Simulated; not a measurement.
Species: Si29H32(Cl)4 nanodot, groups spread as far apart as possible, charge 0, multiplicity 1, gas phase. Level: PBE-D3(BJ)/def2-SVP. The geometry has D2d symmetry (within 0.05 Å) and had no frequency check at the DFT level, so a distortion to lower symmetry isn't ruled out. 1 Ha = 27.2114 eV.

| state (all at the geometry of the parent) | total energy (Ha) |
|---|---|
| parent, N electrons | -10247.85927 |
| N − 1 electrons | -10247.57957 |
| N + 1 electrons | -10247.91337 |

The Kohn–Sham HOMO–LUMO gap of the parent is 3.56 eV, and the atom farthest from the centroid lies 5.8 Å from it.

Work out the vertical ionisation energy, the vertical electron affinity and the fundamental gap. Read what the fundamental gap exceeds the Kohn–Sham gap by as a charging energy e²/C, and give C and the radius of a conducting sphere of that capacitance.

IE = E(N − 1) − E(N) = 0.27970 Ha = 7.61 eV. EA = E(N) − E(N + 1) = 0.05410 Ha = 1.47 eV. Both are measured against an electron at rest far away. Fundamental gap IE − EA = 6.14 eV. The basis has no diffuse functions, which puts the anion too high, so the affinity is too small and the gap too large. Charging energy U = 6.14 − 3.56 = 2.58 eV. C = e²/U = 0.1602 aF·eV / 2.58 eV = 0.062 aF. A sphere has C = 4πε₀R, so R = 14.40 eV·Å / U = 5.6 Å, against 5.8 Å to the farthest nucleus. The reading is a model: it holds as far as a semilocal functional adds the electron as a classical charge, and a dielectric around the species lowers U.
